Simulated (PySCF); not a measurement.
## Correlation energy of Ni- (nickel, charge -1)

[Ar] 3d9 4s2, 2D determinant. Computed with PySCF 2.14 in dyall-av2z (16s12p7d2f, 101 functions), with the non-relativistic Hamiltonian (point nucleus). Frozen: [Ar]; 11 electrons correlated; the 33 highest virtual orbitals of each spin left out.

```csv
level,correlation energy (mhartree)
CCSD,-365.68
(T),-21.85
CCSD(T),-387.53
```

Diagnostics: T1 = 0.061, D1 = 0.2413, largest double amplitude 0.109.

T1 exceeds 0.03, a sign that the reference determinant is poor.

Cost of the coupled-cluster step: of the order of 19 core-seconds, for 11 correlated electrons.
